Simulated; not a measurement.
Consider the germylene formation by 1,1-elimination: `FC#[C][GeH3]` → `C#CF` + `[GeH2]`.

Isolated molecules relaxed with PBE0-D4/def2-TZVP; ΔE leaves out vibrations. CCSD(T)/CBS adds triple-zeta CCSD(T) − MP2 to the extrapolated MP2 energy (def2 sets, frozen cores). This one scheme is used for every species. Functionals use def2-TZVPP. B3LYP here is the variant with VWN-RPA as its local correlation; programs differ in this. HSE06 is defined as in plane-wave codes. For Ge outer-core shells are correlated without core-valence functions, which leaves a few kJ/mol of doubt a bond. Scalar relativity is left out up to krypton.

```tsv
level	ΔE (eV)
BLYP-D4	1.67
PBE0-D4	2.04
HSE06-D4	2.04
ωB97M-V	1.89
B2PLYP	1.92
B3LYP	1.70
r2SCANh	2.12
HF/def2-QZVPP	1.75
```

(1) What does CCSD(T)/CBS give? (An estimate is asked.)

Largest T1 diagnostic among the species: 0.013.

## Answers

(1) Computed: +1.99 eV. The listed levels differ from it by -0.32, 0.05, 0.05, -0.10, -0.07, -0.29, 0.13, -0.24 eV.

In def2-TZVPP, CCSD(T) changes the Hartree–Fock value by +0.31 eV (the triples alone add +0.06 eV) and MP2 changes it by +0.49 eV. From BLYP to BHLYP (50 % exact exchange), in def2-TZVPP and without D4, ΔE moves by +0.29 eV.

CCSD(T)/CBS has its own doubt, a few kJ/mol and more with outer-core shells, so smaller differences from it don't rank the levels.

Wall-clock times of runs on species here (3 to 7 atoms): BLYP-D4/def2-TZVPP single point (3 runs), 0.45 to 1.8 s each; wB97M-V/def2-TZVPP single point (3 runs), 2 to 6 s each; CCSD(T)/def2-TZVPP single point (3 runs), 1.2 to 21 s each; PBE0-D4/def2-TZVP vibrational analysis (3 runs), 3 to 54 s each. They ran on 2 threads of AMD EPYC 7R13 or Intel Xeon 6975P-C (where recorded). Some hosts were shared with other jobs. The program was a development build.
